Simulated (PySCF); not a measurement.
## Fine-structure interval of Sg⁶¹⁺ by level of theory

Sg⁶¹⁺ [Kr] 4d9 [4d3/2^4 4d5/2^5, M_J = 5/2] → Sg⁶¹⁺ [Kr] 4d9 [4d3/2^3 4d5/2^6, M_J = 3/2], as a difference of total energies. Computed with PySCF 2.14 in an even-tempered Gaussian basis (16 s from 11 bohr⁻², ratio 2.8; 14 p from 14 bohr⁻², ratio 2.8; 9 d from 14 bohr⁻², ratio 2.8; 3 f from 59 bohr⁻², ratio 3), with the two-component X2C-1e Hamiltonian. Correlated levels: [Ar] 3d10 frozen; the 88 highest virtual spinors dropped. "Screened" scales the spin-orbit matrix elements by Boettger's factors to mimic the two-electron term; Breit and QED terms are absent.

```tsv
method	fine-structure interval (cm⁻¹)
GHF (screened spin-orbit)	959060
GMP2 (screened spin-orbit)	959840
GHF (bare spin-orbit)	1061200
```
